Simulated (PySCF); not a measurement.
PySCF was given this input:
```python
from pyscf import gto, scf, dft

mol = gto.Mole()
mol.atom = '''
    I    -0.000000   -0.000000   -1.311008
    I     0.000000    0.000000    1.311008
'''
mol.basis = '6-311g**'
mol.charge = 0
mol.spin = 0
mol.verbose = 4
mol.build()

mf = dft.RKS(mol)
mf.xc = 'r2scan'
mf.kernel()
```

The run treats all electrons without relativistic effects or spin–orbit coupling, which matter for iodine: its total energy is far from a relativistic one.

Task: Give the HOMO energy at the level PySCF with R2SCAN/6-311G**.

Result: -6.54 eV

Task: What total energy does R2SCAN/6-311G** give?

Result: -13838.9580 Eh

Task: What is the computed number of basis functions (R2SCAN/6-311G**)?

Result: 124
